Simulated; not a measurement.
Dispersion coefficients C6 (hartree bohr^6) between ground-configuration atoms and ions, from the Casimir-Polder integral (3/pi) of alpha_A(iw) alpha_B(iw). Calculated with a radial shooting solver on a logarithmic mesh with Libxc functionals: non-relativistic Kohn-Sham, PBE, spin-polarised, spherical densities, point nucleus; open shells are filled with parallel spins first (spin-orbit coupling, left out, can overturn this in heavy ions). Response by self-consistent Sternheimer equations with the Hartree and adiabatic LDA kernel. For heavy and open-shell atoms this level of theory can miss by tens of per cent.

C6       Pd    Mg+    Te+      I    Zr+     Mg     Rb    Al3+     Al    Sc+
Pd    210.8
Mg+   155.3  131.2
Te+   202.5  143.6  198.0
I     280.4  203.9  272.6  377.1
Zr+   311.7  252.4  291.4  410.2  492.2
Mg    335.4  289.3  307.9  439.1  553.5  640.0
Rb    776.9  723.0  674.1  974.6   1369   1627   5075
Al3+  4.890  2.581  4.842  6.283  5.826  5.155  10.71  0.2650
Al    329.4  276.5  306.1  434.3  532.9  609.2   1518   5.340  583.7
Sc+   263.2  220.8  242.6  343.8  426.4  486.8   1243   4.561  465.0  373.1

Static polarisabilities (bohr^3): Pd ([Kr] 4d10) 29.69, Mg+ ([Ne] 3s1) 31.38, Te+ ([Kr] 4d10 5s2 5p3) 23.18, I ([Kr] 4d10 5s2 5p5) 34.54, Zr+ ([Kr] 4d2 5s1) 58.73, Mg ([Ne] 3s2) 72.69, Rb ([Kr] 5s1) 339.1, Al3+ ([Ne]) 0.2834, Al ([Ne] 3s2 3p1) 66.57, Sc+ ([Ar] 3d1 4s1) 56.07. The combination rule 2 Ca Cb / ((alpha_b/alpha_a) Ca + (alpha_a/alpha_b) Cb) gives 159.5 for Pd-Mg+, against 155.3 from the integral.

Timing: 10 timed runs behind this took 0.31 to 1.6 s of wall time each (median 0.92 s), on one thread (processor not recorded).
